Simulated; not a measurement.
Basis-set extrapolation for CH8AlNSi, SMILES `[NH2][AlH][CH2][SiH3]` (PBE0-D4/def2-TZVP geometry, frozen core). Multiplicity 1, RHF reference.

|  | def2-TZVPP | def2-QZVPP |
| --- | --- | --- |
| HF | -627.929166 | -627.950507 |
| MP2 correlation | -0.605635 | -0.647495 |
| CCSD(T) correlation | -0.680934 | not run |

Energies in hartree. Use E(X) = E(∞) + A·exp(−7.88·√X) for Hartree–Fock and E(X) = E(∞) + B·X^(−2.97) for correlation, with X = 3 and 4, and add CCSD(T) minus MP2 of the smaller set to the MP2 limit.

Task: What is the CCSD(T) energy at the basis-set limit?

Result: HF limit: -627.950507 + (-0.021341) × 0.13774 = -627.95345. MP2 limit: -0.647495 + (-0.041860) × 0.74074 = -0.67850. Higher-order term: -0.680934 − (-0.605635) = -0.07530. Total: -628.70725 hartree, 255.1 kJ/mol below CCSD(T)/def2-TZVPP.

Wall times of runs on this molecule (12 atoms): PBE0-D4/def2-TZVPP single point, 3.6 s; PBE0-D4/def2-TZVP vibrational analysis, 2.4 min. They ran on 4 threads of virtual AMD Turin. The hosts were shared, and the program was a development build.
